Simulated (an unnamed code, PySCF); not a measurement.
## From computed data to an observable: transport gap, exciton binding and injection barriers

C₄H₄BN, SMILES C#CB1C=NC1.

The structure is a stationary point at B3LYP-D3(BJ)/def2-SVP. This is a generated structure with no PubChem entry under its InChIKey; it may be hypothetical.

Gas-phase, vertical values: ionisation energy 9.37 eV and electron affinity 0.38 eV from ΔSCF with PBE0/def2-SVPD (unnamed code); S1 3.76 eV and T1 2.65 eV from TDA-PBE0/def2-SVPD (PySCF). Assume, for the exercise, a film of permittivity 3.0, a cavity radius of 6.0 Å and electrodes of work function 5.0 eV (anode) and 4.2 eV (cathode), with aligned vacuum levels.

**Question.** Work out the fundamental gap and exciton binding energy in the gas phase, the levels in the film by Born's model, the injection barriers and the thermal weight of S1 against T1 at 298 K.

**Answer.** 
Fundamental gap IE − EA = 8.99 eV; exciton binding = gap − S1 = 5.23 eV.
Born polarisation P = (14.3996 eV Å / 2r)(1 − 1/ε) = 0.80 eV. Film: IE = 8.57 eV, EA = 1.18 eV, transport gap 7.39 eV; with S1 unchanged the binding falls to 3.63 eV.
Hole barrier IE − Φ(anode) = 3.57 eV; electron barrier Φ(cathode) − EA = 3.02 eV (a negative value means no barrier, and the level would pin).
ΔE(ST) = S1 − T1 = 1.11 eV, and the triplet has three sublevels, so the ratio S1/T1 is (1/3) exp(−ΔE/kT) = 5.8e-20 with kT = 0.02569 eV: too wide a gap for thermal return to the singlet. All inputs carry the errors of their functional, and relaxed states would shift them.
